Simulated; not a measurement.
Compare A (`N[CH2][Zn][SiH3]`) with its isomer B (`C[SiH2][Zn][NH2]`).

Gas-phase electronic energies from the program, PBE0-D4/def2-TZVP geometries. CCSD(T)/CBS is the MP2 limit (def2-TZVPP, def2-QZVPP) plus CCSD(T) − MP2 in def2-TZVPP, frozen cores. DFT in def2-TZVPP. Scalar relativity is left out up to krypton. One conformer a species, not always the lowest.

A:

```xyz
11

N     1.2965   -1.0214    1.9236
C     0.0330   -1.3016    1.2201
Zn   -0.4308   -0.0672   -0.2658
Si   -0.8225    1.5130   -2.0145
H     2.0830   -1.0517    1.2873
H     1.2903   -0.0946    2.3298
H    -0.7721   -1.3072    1.9612
H     0.0747   -2.3297    0.8475
H     0.2651    1.5121   -3.0377
H    -0.9236    2.9131   -1.5052
H    -2.0937    1.2353   -2.7465
```

B:

```xyz
11

C    -0.020    2.083    0.412
Si    0.198    0.756   -0.909
Zn   -0.028   -1.443   -0.100
N    -0.195   -3.179    0.432
H    -1.012    2.025    0.864
H     0.719    1.967    1.207
H     0.099    3.079   -0.021
H     1.543    0.925   -1.538
H    -0.793    1.000   -2.000
H     0.562   -3.668    0.884
H    -1.072   -3.546    0.769
```

(1) Which isomer does CCSD(T)/CBS put lower? Give the gap. (Estimate.)

(2) Give E(B) − E(A) in kcal/mol with B2PLYP, PBE0-D4, BLYP-D4, HF/def2-TZVPP, CCSD(T)/def2-TZVPP, CCSD/def2-TZVPP, LDA (SPW92). (An estimate is asked.)

Largest T1 diagnostic: 0.014.

Answers

(1) Computed: B, by 34.6 kcal/mol.

(2) The program gave: B2PLYP -33.8, PBE0-D4 -32.2, BLYP-D4 -31.1, HF/def2-TZVPP -33.7, CCSD(T)/def2-TZVPP -33.6, CCSD/def2-TZVPP -33.7, LDA (SPW92) -31.3. None reverses the order clearly.

Leaving LDA and LC-ωPBE aside and taking each functional with its dispersion term where it has one, the values, not all of them listed here, spread over 4.1 kcal/mol, from PBE-QIDH to revPBE-D4. From BLYP to BHLYP (50 % exact exchange), in def2-TZVPP and without D4, E(B) − E(A) moves by −2.6 kcal/mol.

Wall-clock times of runs on species here (11 atoms): revPBE-D4/def2-TZVPP single point (2 runs), 1.4 to 4.2 s each; BLYP-D4/def2-TZVPP single point (2 runs), 1.4 to 4.9 s each; LC-wPBE/def2-TZVPP single point (2 runs), 1.7 to 6 s each; PBE0-D4/def2-TZVPP single point (2 runs), 4.3 to 7.5 s each; PBE0-D4/def2-TZVP relaxation (2 runs), 55 s to 2.9 min each; PBE0-D4/def2-TZVP vibrational analysis (2 runs), 91 s to 4.9 min each. They ran on 4 threads of Intel Xeon Platinum 8259CL or Intel Xeon at 2.5 GHz (where recorded). Some hosts were shared, and the program was a development build.
